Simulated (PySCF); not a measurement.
Two species compared at the same levels of theory.

First species: difluoromethyl isocyanide, C2HF2N.
InChI=1S/C2HF2N/c1-5-2(3)4/h2H

Second species: C5H12OS.
Structure used (GFN2-xTB), in Å, numbered top down from 1:
```
atom  x, y, z in Å
C1    -1.2712    1.4496    0.9042
O2     0.0319    0.9877    0.6537
C3     0.1769   -0.2586   -0.0295
C4    -0.3089   -1.4321    0.8327
C5    -0.5325   -0.2720   -1.3864
C6     1.6935   -0.3988   -0.2164
S7     2.4048    0.9479   -1.2138
H8    -1.8132    1.6728   -0.0200
H9    -1.1476    2.3709    1.4721
H10   -1.8516    0.7406    1.5023
H11   -1.3918   -1.4189    0.9273
H12    0.1321   -1.3721    1.8250
H13   -0.0181   -2.3725    0.3730
H14   -0.2354   -1.1583   -1.9405
H15   -0.2554    0.6073   -1.9633
H16   -1.6123   -0.2912   -1.2624
H17    2.1874   -0.3861    0.7551
H18    1.9379   -1.3214   -0.7388
H19    1.8637    1.9144   -0.4816
```

Levels: CAM-B3LYP/def2-SVPD for dipole moment, HOMO energy, LUMO energy, HOMO–LUMO gap, static isotropic polarisability and electronic spatial extent ⟨r²⟩ about the centre of nuclear charge; TDDFT CAM-B3LYP/def2-SVPD for lowest singlet excitation; TDA CAM-B3LYP/def2-SVPD for lowest triplet excitation (Tamm–Dancoff); GFN2-xTB for rotational constant A and rotational constant C. Geometries: GFN2-xTB. Each species is one conformer at its optimised geometry, gas phase, non-relativistic unless stated. Electronic properties by PySCF.

The conformers computed, where there is a choice (atom-mapped SMILES and torsion angles):
- `[CH3:1][O:2][C:3]([CH3:4])([CH3:5])[CH2:6][SH:7]`: C1–O2–C3–C4 -68°, O2–C3–C6–S7 -61°, H–S7–C6–C3 52°

**Question.** Which of the two has the higher T1 energy, and by how much?

**Answer.** The first: 5.42 eV against 5.29 eV, a difference of 0.13 eV.

**Question.** Which has the higher S1 energy?

**Answer.** The first: 7.70 eV against 5.72 eV, a difference of 1.98 eV.

**Question.** Which has the higher dipole moment?

**Answer.** The second: 2.74 D against 2.27 D, a difference of 0.47 D.

**Question.** Which of the two has the higher rotational constant C, and by how much?

**Answer.** The first: 3.368 GHz against 1.294 GHz, a difference of 2.074 GHz.

**Question.** Which of the two has the higher HOMO energy, and by how much?

**Answer.** The second: -7.91 eV against -11.18 eV, a difference of 3.27 eV.

**Question.** Which of the two has the higher static isotropic polarisability, and by how much?

**Answer.** The second: 86.3 au against 31.2 au, a difference of 55.1 au.

**Question.** Which has the higher HOMO–LUMO gap?

**Answer.** The first: 11.64 eV against 9.06 eV, a difference of 2.58 eV.

**Question.** Which has the higher LUMO energy?

**Answer.** The second: 1.15 eV against 0.46 eV, a difference of 0.69 eV.

On the first: The vertical singlet–triplet gap S1 − T1 is 2.28 eV (TDDFT singlet less Tamm–Dancoff triplet).

On the second: No computed singlet falls in the visible range (750 to 380 nm, 1.65 to 3.26 eV); S1 lies 2.46 eV above its blue end. In atomic units the dipole is 1.08 e·bohr (1 au = 2.5417 D).

Cost: of two timed runs behind this (TDDFT CAM-B3LYP/def2-SVPD; inputs of 6 to 19 atoms), the shorter took 14 s of wall time and the longer 60 s, on one thread of Intel Xeon 6975P-C (where recorded). Some hosts were shared, so the times are rough.
